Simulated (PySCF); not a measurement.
Intended: F6Si2, charge -1, doublet, geometry from GFN2-xTB (a state made from the parent by changing its charge; the spin is typed, not shown lowest), PySCF with WB97X/3-21G.

Input for PySCF:
```python
from pyscf import gto, scf, dft

mol = gto.M(
    atom='''
F 
Si 1 1.683555
F  2 1.633591 1 92.783137
F  2 1.633591 3 98.863090 1 93.255072
Si 2 2.264172 3 102.394150 1 -161.871712
F  5 1.633591 2 102.394149 3 77.888907
F  5 1.633591 6 98.863090 2 -104.873216
F  5 1.683555 7 92.783137 6 93.255072
''',
    basis='3-21g',
    charge=-1,
    spin=2,
    verbose=4,
)

mf = dft.UKS(mol)
mf.xc = 'wb97x'
mf.kernel()
mf.analyze()
```

What the program printed (banner, timings and long lists left out):

```
Traceback (most recent call last):
  File "input.py", line 3, in <module>
  File "site-packages/pyscf/gto/mole.py", line 119, in M
  File "site-packages/pyscf/gto/mole.py", line 2604, in build
  File "site-packages/pyscf/gto/mole.py", line 2392, in nelec
RuntimeError: Electron number 83 and spin 2 are not consistent
Note mol.spin = 2S = Nalpha - Nbeta, not 2S+1
```

### Question
Diagnose this run.

### Answer
spin was given the multiplicity 2S+1, but PySCF reads 2S. The program stops before any SCF cycle: `RuntimeError: Electron number 83 and spin 2 are not consistent`. Mend: spin=1.
```diff
     charge=-1,
-    spin=2,
+    spin=1,
 )
```
The mended run converges to -1171.89879 Eh.
